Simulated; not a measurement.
Reactions of BGeH5OSi (`[SiH3][B]1[O][GeH2]1`).

Calculated with an electronic-structure code (gas phase, PBE0-D4/def2-TZVP geometries, no zero-point term in ΔE). CBS: MP2 limit from def2 TZ/QZ plus the TZ coupled-cluster correction, frozen cores. DFT in def2-TZVPP. B3LYP here is the variant with VWN-RPA as its local correlation; programs differ in this. def2 core potentials past Kr. For Br, Ge, Sn outer-core shells are correlated without core-valence functions, which leaves a few kJ/mol of doubt a bond. Scalar relativity is left out up to krypton. Each species was taken in one conformer, which may not be the lowest.

```
                                                                                      reaction  B3LYP-D4 (kcal/mol)  HF/CBS(def2) (kcal/mol)  PBE0-D4 (kcal/mol)  CCSD(T)/CBS(def2) (kcal/mol)
                `[SiH3][B]1[O][GeH2]1` + `OC[SiH2]Cl` → `[SiH3]OC[SiH2]Cl` + `[BH]1[O][GeH2]1`                -20.4                    -27.3               -17.1                         -20.7
       `[SiH3][B]1[O][GeH2]1` + `[CH3][Al]([F])[F]` → `[F][Al]([F])[SiH3]` + `C[B]1[O][GeH2]1`                 -4.6                     -6.3                -6.1                          -4.4
                        `[SiH3][B]1[O][GeH2]1` + `C=CNC` → `C=CN(C)[SiH3]` + `[BH]1[O][GeH2]1`                -12.0                    -14.1               -10.3                         -13.3
             `[SiH3][B]1[O][GeH2]1` + `C[S][Sn][OH]` → `C[S][Sn][O][SiH3]` + `[BH]1[O][GeH2]1`                -25.6                    -32.1               -22.6                         -25.9
   `[SiH3][B]1[O][GeH2]1` + `C[O][GeH]([F])[F]` → `[F][GeH]([F])[O][SiH3]` + `C[B]1[O][GeH2]1`                -49.3                    -55.4               -48.1                         -50.9
`[SiH3][B]1[O][GeH2]1` + `O[Si](O)(F)O[SiH3]` → `O[Si](F)(O[SiH3])O[SiH3]` + `[BH]1[O][GeH2]1`                -24.8                    -31.9               -21.4                         -24.6
           `[SiH3][B]1[O][GeH2]1` + `CO[Si](C)(N)O` → `C[B]1[O][GeH2]1` + `CO[Si](N)(O)[SiH3]`                 -1.4                     -0.6                -2.3                          -0.4
                 `[SiH3][B]1[O][GeH2]1` + `[AlH2][Br]` → `[SiH3][AlH][Br]` + `[BH]1[O][GeH2]1`                 -1.5                     -2.0                -3.1                          -2.0
                     `[SiH3][B]1[O][GeH2]1` + `B[SiH2]C` → `B[SiH2][SiH3]` + `C[B]1[O][GeH2]1`                 -8.2                     -7.0                -9.8                          -7.6
                      `[SiH3][B]1[O][GeH2]1` + `CC(F)Cl` → `[BH]1[O][GeH2]1` + `FC(Cl)C[SiH3]`                  3.5                      2.1                 3.9                           2.7
```

Largest T1 diagnostic: 0.017, for `[BH]1[O][GeH2]1`.

Wall times of runs on species here (4 to 15 atoms): PBE0-D4/def2-TZVPP single point (23 runs), 1.7 to 8 s each on 2 to 4 threads, plus one NVIDIA H100 GPU for 4 of the runs; B3LYP-D4/def2-TZVPP single point (23 runs), 2.1 to 9.5 s each on 2 to 4 threads, plus one NVIDIA H100 GPU for 4 of the runs; PBE0-D4/def2-TZVP relaxation (23 runs), 7 s to 6.1 min each on 2 to 4 threads, plus one NVIDIA H100 GPU for 4 of the runs; CCSD(T)/def2-TZVPP single point (22 runs), 9 s to 6.6 min each on 2 to 4 threads, plus one NVIDIA H100 GPU for 4 of the runs; PBE0-D4/def2-TZVP vibrational analysis (15 runs), 37 s to 3.8 min each on 2 to 4 threads. They ran on various AMD EPYC, Arm Neoverse and Intel Xeon processors (where recorded). Some hosts and some GPUs were shared, and the program was a development build.
